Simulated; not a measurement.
Reactions of `N[SiH2][SiH2]N`.

Computed with an electronic-structure code on PBE0-D4/def2-TZVP structures; ΔE is electronic, products minus reactants. CBS: MP2 limit from def2 TZ/QZ plus the TZ coupled-cluster correction, frozen cores. This one scheme is used for every species. DFT in def2-TZVPP. One conformer a species, not always the lowest. Close contacts that the SMILES don't draw, and that count in the energies: S···Al 2.50 Å in `N[SiH2][AlH][SiH2]S`.

```
                                                                         reaction  r2SCAN-D4 (eV)  ωB97M-V (eV)
            `N[SiH2][SiH2]N` + `CSC(F)[SiH3]` → `CS[SiH2][SiH2]N` + `NC(F)[SiH3]`           -0.19         -0.16
              `N[SiH2][SiH2]N` + `N[SiH](O)Cl` → `N[SiH2]O[SiH](N)Cl` + `N[SiH3]`           -1.37         -1.46
                `N[SiH2][SiH2]N` + `N[SiH](N)O` → `N[SiH2]N[SiH](N)O` + `N[SiH3]`           -0.92         -0.99
                          `N[SiH2][SiH2]N` + `O=CCO` → `N[SiH2]C=O` + `N[SiH2]CO`            0.28          0.18
      `N[SiH2][SiH2]N` + `[NH2][AlH][SiH2]S` → `N[SiH2][AlH][SiH2]S` + `N[SiH2]N`            0.08          0.10
                        `N[SiH2][SiH2]N` + `BN(C)C` → `BN(C)[SiH2]N` + `C[SiH2]N`           -1.27         -1.35
          `N[SiH2][SiH2]N` + `C=C([SiH3])CF` → `N[SiH2][SiH2][SiH3]` + `C=C(N)CF`            0.49          0.66
                `N[SiH2][SiH2]N` + `N[SiH](N)F` → `N[SiH2]N[SiH](N)F` + `N[SiH3]`           -0.82         -0.90
`N[SiH2][SiH2]N` + `N[SiH2]C[SiH](N)Cl` → `N[SiH2][SiH](N)Cl` + `N[SiH2]C[SiH2]N`            0.08          0.09
                              `N[SiH2][SiH2]N` + `NCN` → `NCN[SiH2]N` + `N[SiH3]`           -0.71         -0.79
```

Task: Give the CCSD(T)/CBS values in the same order. (An estimate is asked.)

Result: Computed: -0.14, -1.43, -0.95, 0.21, 0.14, -1.31, 0.67, -0.87, 0.08, -0.76 eV.

Largest T1 diagnostic: 0.014, for `O=CCO`.

Wall times of runs on species here (7 to 15 atoms): PBE0-D4/def2-TZVPP single point (28 runs), 0.6 to 6 s each on 2 to 4 threads, plus one NVIDIA H100 GPU for 6 of the runs; B97M-V/def2-TZVPP single point (16 runs), 2 to 20 s each on 2 to 4 threads; PBE0-D4/def2-TZVP relaxation (28 runs), 4 to 92 s each on 2 to 4 threads, plus one NVIDIA H100 GPU for 6 of the runs; PBE0-D4/def2-TZVP vibrational analysis (16 runs), 15 s to 5 min each on 2 to 4 threads. They ran on various AMD EPYC, Arm Neoverse and Intel Xeon processors (where recorded). Some hosts and some GPUs were shared with other jobs. The program was a development build.
